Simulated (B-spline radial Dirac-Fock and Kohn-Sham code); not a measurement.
# How the levels of nobelium move as electrons are removed

Calculated with a radial atomic solver, using relaxed Dirac-Fock hole states (ΔSCF) with Breit and QED corrections and a finite nucleus. Each ion is free and in its tabulated ground configuration. Correlation energy is missing from these numbers.

Reference: No⁴¹⁺, [Kr] 4d10 4f14 5s1, with 1s 150741.7 eV, 2s 30745.6 eV, 2p3/2 23363.7 eV, 3s 9156.3 eV, 3d3/2 6506.9 eV, Kα1 (K-L3) 127377.9 eV, Kβ1 (K-M3) 143562.7 eV, Lα1 (L3-M5) 17144.9 eV. Shifts from it, in eV (a dash: the subshell is empty, belongs to an open shell averaged over j, or its hole state is left out as unreliable):

```csv
ion,configuration,1s,2s,2p3/2,3s,3d3/2,Kα1,Kβ1,Lα1
No⁴²⁺,[Kr] 4d10 4f14,+68.3,+63.0,+63.0,+59.3,+59.9,+5.29,+9.14,+3.30
No⁴³⁺,[Kr] 4d10 4f13,+157.7,+154.2,+154.2,+150.6,+150.7,+3.46,+8.26,+3.86
No⁴⁴⁺,[Kr] 4d10 4f12,?,?,?,?,?,?,?,?
No⁴⁵⁺,[Kr] 4d10 4f11,+340.9,+341.0,+341.2,+337.2,+336.6,-0.35,+6.85,+5.33
No⁴⁶⁺,[Kr] 4d10 4f10,+434.6,+436.6,+436.9,+432.5,+431.6,-2.32,+6.32,+6.25
No⁴⁷⁺,[Kr] 4d10 4f9,+529.8,+533.7,+534.1,+529.2,+528.0,-4.34,+5.92,+7.30
```

Problem. Give the missing shifts for No⁴⁴⁺.

Solution. 1s +248.6, 2s +246.9, 2p3/2 +247.0, 3s +243.2, 3d3/2 +243.0, Kα1 +1.58, Kβ1 +7.50, Lα1 +4.53 (eV).

Over this range K (1s) moves by +529.8 eV and Kα1 by -4.3 eV: a line is a difference of two levels that shift in the same direction.
